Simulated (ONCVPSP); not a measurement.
## Pseudopotential generation for mendelevium (Md): ONCV, PBEsol, scalar-relativistic.

ONCVPSP 4.0.1 input, shortened (lines: element, Z, core and valence counts, functional; n l f; lmax; l rc ep ncon nbas qcut; lloc lpopt rc5 dvloc0; l nproj debl; icmod fcfact rcfact), PBEsol, scalar-relativistic:

```
  Md 101.00   13    4  -116133      upf
    1    0    2.00
    2    0    2.00
    2    1    6.00
    3    0    2.00
    3    1    6.00
    3    2   10.00
    4    0    2.00
    4    1    6.00
    4    2   10.00
    4    3   14.00
    5    0    2.00
    5    1    6.00
    5    2   10.00
    5    3   13.00
    6    0    2.00
    6    1    6.00
    7    0    2.00
    3
    0    2.15    0.00    4    7    4.40
    1    1.55    0.00    3    7    5.40
    2    2.15    0.37    4    7    4.20
    3    1.25    0.00    3    8   16.40
    4    3    1.20    0.00
    0    2    1.60
    1    2    0.90
    2    2    2.50
    3    2    1.60
    3    2.00    1.10
```

In the p channel the program set the typed energies aside and used -0.931, 0.250 Ha. In the d channel the program set the typed energies aside and used 0.050, 2.550 Ha.

(1) Estimate the cutoffs (Ha) at which the residual kinetic energy of the hardest occupied pseudo-wave falls to 1 and 0.1 mHa per electron.

(2) What does a ghost test show?

(3) Which valence shell sets the plane-wave cutoff?

(4) Tests: 5f13 6s2 6p6 7s1; 5f13 6s2 6p6 7s0; 5f12 6s2 6p6 7s0; 5f13 6s2 6p6 7s0 7p1. Which has the largest error in its energy relative to the reference configuration, and how large is it?

Results:

(1) 84 Ha and 96 Ha.

(2) No bound ghost flagged; GHOST(+) flagged for s at 17.1 eV, p at 153.0 eV.

(3) 5f: 84 Ha for 1 mHa per electron, against 24 Ha for 6p.

(4) 5f13 6s2 6p6 7s0, with -14 meV (all-electron minus pseudo) on +19.52 eV.

Run time: the ONCVPSP run behind this took 5.9 s (wall time) on one thread (processor not recorded).
